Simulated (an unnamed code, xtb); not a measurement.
One start, two levels: Si8, start arrangement: crown.

```xyz
8

Si     0.0296     2.2050    -1.3431
Si    -1.9545     1.2773    -1.1025
Si    -2.2372     0.7810     1.0257
Si    -1.7659    -1.3525     1.3113
Si     0.2964    -1.5140     2.0705
Si     1.6285    -1.9683     0.3751
Si     2.5632    -0.0899    -0.2983
Si     1.4399     0.6614    -2.0387
```
Charge 0, spin multiplicity 1.

With GFN2-xTB in xtb 6.7.1 the first stationary point (first-order saddle, 71i cm⁻¹ (smaller imaginary values count as noise); D4d, probably held by the symmetry of the start) lies 2.38 kcal/mol below the start; after following the imaginary mode down by a further 14.5 kcal/mol, the network of the start is kept, and the end is planar, 8 bonds (8 Si with 2 neighbours); point group C2v.

### Question
What does B3LYP (VWN5)/def2-SVP, restricted as run in the unnamed code give from the same start?

### Answer
The same connectivity: the first stationary point (minimum) lies 12.1 kcal/mol below the start; the network of the start is kept, and the end is three-dimensional, 8 bonds (8 Si with 2 neighbours); point group D4d.
Distances (Å): Si1–Si2 2.273, Si1–Si8 2.273, Si2–Si3 2.273, Si3–Si4 2.273, Si4–Si5 2.273, Si5–Si6 2.273, Si6–Si7 2.273, Si7–Si8 2.273; angles (°): Si2–Si1–Si8 99.9, Si1–Si2–Si3 99.9, Si2–Si3–Si4 99.9, Si3–Si4–Si5 99.9, Si4–Si5–Si6 99.9, Si5–Si6–Si7 99.9, Si6–Si7–Si8 99.9, Si1–Si8–Si7 99.9. The multiplicity was held at 1; other spin states were not compared, and one may lie lower.
B3LYP (VWN5): Another start of this set ends 65.4 kcal/mol lower at this level (three-dimensional, 16 bonds (2 Si with 3 neighbours, 4 Si with 4 neighbours, 2 Si with 5 neighbours); C2).
B3LYP (VWN5): Another run has a much lower point of the same bonds, symmetry and general shape, so this may be another electronic state. Bonds are judged by distance (1.2 times the sum of covalent radii, 1.32 for bridging hydrogen, 1.5 where pieces are held stiffly; atoms across a flat four-ring of two O, N, S or halogen bridges, and doubly bridged s-block atoms, are not joined).
